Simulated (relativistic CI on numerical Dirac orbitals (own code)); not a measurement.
## One change at a time: Po⁸²⁺

Base calculation: Dirac-Coulomb-Breit CI, orbitals from a KLI potential per configuration, a model potential for QED, unscaled Slater integrals.

Configurations in the expansion: 1s², 1s2s, 1s2p, 1s3s, 1s3p, 1s3d, 1s4s, 1s4p, 1s4d, 1s4f, 1s5s, 1s5p, 1s5d, 1s5f, 1s5g, 1s6s, 1s6p, 1s6d, 2s². Levels of other configurations are missing.

Variants: (1) non-relativistic limit. Shifts of the energy above 1s² ¹S0, in eV, for the lowest level and the first level of each name with at least 55 % of one term (blank where a level changes its place among those of its configuration and J or its character, or is not in the variant):

| Level | Base | Δ(1) |
| --- | --- | --- |
| 1s² ¹S0 | 0.0 | 0.0 |
| 1s2s ³S1 | 78062.8 | -7067.3 |
| 1s2p ³P°1 | 78198.0 | -7118.0 |
| 1s2s ¹S0 | 78266.0 | -7171.9 |
| 1s2p ³P°0 | 78270.5 | -7190.5 |
| 1s2p ³P°2 | 81026.2 | -9946.2 |
| 1s2p ¹P°1 | 81084.3 | -9928.0 |
| 1s3s ³S1 | 93419.0 | -9305.8 |
| 1s3p ³P°1 | 93454.2 | -9317.5 |
| 1s3p ³P°0 | 93472.9 | -9336.2 |
| 1s3s ¹S0 | 93473.0 | -9333.8 |
| 1s3p ³P°2 | 94297.3 | -10160.5 |
| 1s3d ³D2 | 94306.6 | -10155.4 |
| 1s3d ³D1 | 94312.9 | -10161.7 |

At this charge energies of transitions that change n are usually good to better than 1 %, and those within a shell (Δn = 0) to a few per cent.

Ionisation energy from one configuration of each of the two ions, the ground ones as tabulated or assumed: base 105058 eV. The NIST ASD value (theoretical) is 105064 ± 0.4 eV.

LS names give the leading component of a level, which can be under half, so a name can repeat, a term be missing and a line seem to break the LS rules.

Run times: of two timed runs behind this, the shorter took 0.3 s of wall time and the longer 2.2 s, on one thread (processor not recorded).
